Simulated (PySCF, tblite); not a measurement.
Isomers of C3H11NOSi2. Level: GFN2-xTB in tblite, geometry and Hessian alike; calculated harmonic values, unscaled, isolated species. The method is semi-empirical: single wavenumbers can be off by several per cent or more. Modes of hydrogen on silicon can be 10 to 20 % off. One conformer each.

Electronic energies: PBE0/pcSseg-1 single points on the GFN2-xTB geometries (PySCF, gas phase).

```csv
SMILES,"electronic energy, lowest = 0 (kcal/mol)"
CC(=O)[Si@](C)(N)[SiH3],15.7
O[SiH2]N1CC[SiH2]C1,0.0
[SiH3]O[SiH2]NC1CC1,1.3
```

How do GFN2-xTB zero-point energies change the relative energies?

```
                 SMILES  ZPE (kcal/mol)  of it from modes above 1550 cm⁻¹  electronic (kcal/mol)  with ZPE, lowest = 0 (kcal/mol)  lowest mode (cm⁻¹)  rings
    O[SiH2]N1CC[SiH2]C1            84.6                              43.3                    0.0                              0.5                  63      1
    [SiH3]O[SiH2]NC1CC1            82.7                              43.1                    1.3                              0.0                  10      1
CC(=O)[Si@](C)(N)[SiH3]            82.8                              47.9                   15.7                             14.4                  13      0
```

The zero-point energies span 1.9 kcal/mol, from `[SiH3]O[SiH2]NC1CC1` to `O[SiH2]N1CC[SiH2]C1`. With it `[SiH3]O[SiH2]NC1CC1` becomes the lowest.

And how do the electronic energies of GFN2-xTB itself compare?

`O[SiH2]N1CC[SiH2]C1` 26.7; `[SiH3]O[SiH2]NC1CC1` 0.0; `CC(=O)[Si@](C)(N)[SiH3]` 89.4 kcal/mol, lowest = 0. Against the energies above, taken from the same isomer `O[SiH2]N1CC[SiH2]C1`, the largest difference is 47.0 kcal/mol.

Wall times with 18 atoms in the input, where recorded: PBE0/pcSseg-1 NMR shielding in PySCF (3 runs), 32 to 58 s each. They ran on one thread of Arm Neoverse N1 or Arm Neoverse V1 (where recorded). The times give a sense of scale. Some hosts were shared with other jobs.
